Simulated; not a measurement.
Polarisabilities and homonuclear dispersion coefficients (atomic units). Code: a radial shooting solver on a logarithmic mesh with Libxc functionals. Model: scalar-relativistic Kohn-Sham, LB94 model potential, spin-polarised, spherical densities, finite nucleus; open shells are filled with parallel spins first (spin-orbit coupling, left out, can overturn this in heavy ions); Fermi nuclear charge, rms radius of each element as measured or else 0.836 A^(1/3) + 0.57 fm. Response by self-consistent Sternheimer equations with the Hartree and adiabatic LDA kernel, the relativistic mass of each level held fixed and spin-orbit coupling left out. For heavy and open-shell atoms this level of theory can miss by tens of per cent. "Uncoupled" leaves out the induced potential. Quadrupole and octupole values are given only where no p, d or f shell is open.

| species | configuration | alpha1 (bohr^3) | alpha1, uncoupled | alpha2 (bohr^5) | alpha3 (bohr^7) | C6 | C8 | recommended alpha1 |
|---|---|---|---|---|---|---|---|---|
| Os | [Xe] 4f14 5d6 6s2 | 42.37 | 86.53 | - | - | 450.2 | - | 57 +/- 3 |
| O+ | [He] 2s2 2p3 | 2.597 | 3.374 | - | - | 5.019 | - | - |
| U | [Rn] 5f3 6d1 7s2 | 114.3 | 217.7 | - | - | - | - | 129 +/- 17 |
| Cu+ | [Ar] 3d10 | 5.923 | 8.018 | 35.66 | 150.5 | 19.56 | 345.9 | - |
| Br+ | [Ar] 3d10 4s2 4p4 | 12.18 | 18.77 | - | - | 74.70 | - | - |
| Yb+ | [Xe] 4f14 6s1 | 44.24 | 65.73 | 725.1 | 5245 | 312.5 | 17900 | - |
| Cs3+ | [Kr] 4d10 5s2 5p4 | 8.783 | 14.75 | - | - | 53.85 | - | - |
| Sn | [Kr] 4d10 5s2 5p2 | 49.97 | 74.12 | - | - | 508.9 | - | 53 +/- 6 |
| Md+ | [Rn] 5f13 7s1 | 34.44 | 56.75 | - | - | 276.5 | - | - |

Recommended values: Schwerdtfeger and Nagle, table of static dipole polarisabilities (2023 update), measured or computed.

Timing: 9 timed runs behind this took 0.21 to 2.1 s of wall time each (median 1.2 s), on one thread (processor not recorded).
